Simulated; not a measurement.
Reactions of C4H6Cl2O4Si (`CC(=O)O[Si](Cl)(Cl)OC(C)=O`).

Computed with an electronic-structure code on PBE0-D4/def2-TZVP structures; ΔE is electronic, products minus reactants. CCSD(T)/CBS adds triple-zeta CCSD(T) − MP2 to the extrapolated MP2 energy (def2 sets, frozen cores). This one scheme is used for every species, atoms too. For atomizations the MP2-based limit and the directly extrapolated one differ by several kJ/mol either way, and by 10 to 25 for some Ge, Se and Sn compounds, so smaller differences from it don't rank the levels. Functionals use def2-TZVPP. B3LYP here is the variant with VWN-RPA as its local correlation; programs differ in this. No spin–orbit coupling; open shells (•) take unrestricted orbitals. Spin–orbit coupling would lower the free atoms: a little for C, Cl, O, Si. One conformer a species, not always the lowest.

```json
{"reaction": "`CC(=O)O[Si](Cl)(Cl)OC(C)=O` + acetic acid → `CC(=O)O[Si](Cl)(OC(C)=O)OC(C)=O` + HCl", "CCSD(T)/CBS(def2) (eV)": "?"}
{"reaction": "`CC(=O)O[Si](Cl)(Cl)OC(C)=O` → 4 C• + 2 Cl• + 6 H• + 4 O• + Si•", "CCSD(T)/CBS(def2) (eV)": "77.02"}
{"reaction": "`CC(=O)O[Si](Cl)(Cl)OC(C)=O` + H–F → `CC(=O)O[Si](F)(Cl)Cl` + acetic acid", "CCSD(T)/CBS(def2) (eV)": "-0.48"}
{"reaction": "`CC(=O)O[Si](Cl)(Cl)OC(C)=O` + boron trifluoride → `CC(=O)O[Si](F)(Cl)Cl` + `CC(=O)OB(F)F`", "CCSD(T)/CBS(def2) (eV)": "0.02"}
```

(1) Fill in the missing values. (Estimate.)

Largest T1 diagnostic: 0.015, for `CC(=O)O[Si](Cl)(OC(C)=O)OC(C)=O`.

## Answers

(1) The calculation gave: `CC(=O)O[Si](Cl)(Cl)OC(C)=O` + acetic acid → `CC(=O)O[Si](Cl)(OC(C)=O)OC(C)=O` + HCl: +0.02 eV.

Wall times of runs on species here (2 to 23 atoms): PBE0-D4/def2-TZVPP single point (8 runs), 0.15 to 8.5 s each on 2 to 10 threads, plus one NVIDIA H100 GPU for 3 of the runs; PBE0-D4/def2-TZVP vibrational analysis (6 runs), 1.2 s to 2.8 min each on 2 to 4 threads, plus one NVIDIA H100 GPU for one of the runs. They ran on AMD EPYC 7R13 or Intel Xeon 6975P-C (where recorded). Some hosts and some GPUs were shared, so the times are rough. The program was a development build.
